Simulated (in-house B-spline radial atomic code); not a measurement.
Settings and results of a run for Rf IX (Rf8+) (an excited or competing configuration). Level of theory: Dirac-Hartree-Fock, average of the jj configuration, Fermi nucleus of rms radius 5.95324 fm; calculated with an all-electron radial atomic-structure program (B-spline basis).

In the input, a minus or plus after the letter marks the j = l - 1/2 or j = l + 1/2 subshell.

Command:
```bash
python run_scf.py task.json out
```
Settings (nuclear radius in fm, mass in u):
```
Z                104
configuration    1s2 2s2 2p6 3s2 3p6 3d10 4s2 4p6 4d10 4f14 5s2 5p6 5d10 5f-3 5f+6 6s2 6p6 10g+1
hamiltonian      dirac
method           hf
spin_polarised   False
nucleus          fermi
rms_radius       5.95324
atomic_mass      267.12179
speed_of_light   137.035999084
```

Output (hartree, bohr):
```
 radial grid: 76 intervals, B-splines of order 8, outer radius 50.5747 bohr

 iter        energy (Eh)    residual
    1      -38629.462213    2.94e+00
    2      -38662.422335    7.42e-01
    3      -38670.601689    2.12e-01
    4      -38671.247198    8.15e-02
    5      -38671.314676    2.46e-02
    6      -38671.322915    7.01e-03
    7      -38671.323960    4.07e-04
    8      -38671.323963    1.14e-04
    9      -38671.323964    3.13e-06
   10      -38671.323964    4.24e-07

 total energy                    -38671.32396
 kinetic                           51266.4817
 electron-nucleus                -102960.4740
 electron-electron                 13022.6683

 first-order corrections (not in the total)
   Gaunt                            66.4118
   retardation                      -6.8689
   frequency dependence             -1.8181
   self-energy                      59.2774
   Uehling                         -18.2420
   Wichmann-Kroll                    1.0963
   recoil                            0.0417

 orbital      occ     eigenvalue          <r>       <r^2>       <1/r>       r_max    small
 1s1/2      2.000     -5814.6197    0.0112445 0.000181326     155.764    0.006359  1.71e-01
 2s1/2      2.000     -1153.2937    0.0462398   0.0026113     40.6527     0.03976  4.13e-02
 2p1/2      2.000     -1116.7878    0.0366823   0.0017412     40.7528     0.02718  4.17e-02
 2p3/2      4.000      -852.3012    0.0486575  0.00289114     26.2974     0.03778  3.31e-02
 3s1/2      2.000      -310.0394     0.121316   0.0170278     14.5193      0.1132  1.44e-02
 3p1/2      2.000      -293.1686     0.113087   0.0150856     14.4516      0.1039  1.44e-02
 3p3/2      4.000      -229.8059      0.13438   0.0210502       10.62      0.1246  1.19e-02
 3d3/2      4.000      -203.9381     0.115192   0.0155881      10.501     0.09495  1.18e-02
 3d5/2      6.000      -192.2660     0.121225   0.0171364     9.84027      0.1002  1.12e-02
 4s1/2      2.000       -90.5663     0.261067   0.0771186     6.20617      0.2509  5.46e-03
 4p1/2      2.000       -82.5946     0.257623   0.0757333      6.1027      0.2459  5.37e-03
 4p3/2      4.000       -64.8940     0.296529   0.0999693     4.82684      0.2838  4.47e-03
 4d3/2      4.000       -52.4572     0.289428   0.0964977     4.64823      0.2704  4.23e-03
 4d5/2      6.000       -49.3842     0.300485    0.103786     4.41468      0.2808  4.01e-03
 4f5/2      6.000       -33.0087     0.281958   0.0920449     4.17296       0.233  3.64e-03
 4f7/2      8.000       -32.1725     0.287077   0.0952715     4.08734      0.2373  3.56e-03
 5s1/2      2.000       -26.4237     0.527124    0.310552      2.8164      0.5072  1.92e-03
 5p1/2      2.000       -22.9289     0.540206    0.327602     2.70957      0.5155  1.82e-03
 5p3/2      4.000       -18.2040     0.617268    0.427192     2.23309      0.5877  1.48e-03
 5d3/2      4.000       -12.9326     0.663569    0.498353     2.02594      0.6157  1.26e-03
 5d5/2      6.000       -12.3032     0.688643    0.536308     1.93317      0.6381  1.18e-03
 5f5/2      3.000        -6.3395      0.82131    0.779556     1.57082      0.7101  8.23e-04
 5f7/2      6.000        -6.2310     0.836449    0.808104       1.538      0.7228  7.96e-04
 6s1/2      2.000        -8.2667       1.0772     1.28898     1.27655       1.021  5.74e-04
 6p1/2      2.000        -6.9266      1.14328       1.455     1.19231       1.075  5.15e-04
 6p3/2      4.000        -5.8242      1.30788     1.89878     1.00256       1.232  4.02e-04
 10g9/2     1.000        -0.4374      14.1576     228.185    0.115228       16.64  2.03e-05
```

Cost of the run: 1.6 s on 1 thread of Arm Neoverse V2 (shared host).

For the Dirac Hamiltonian the kinetic term is c α·p + (β - 1)c².
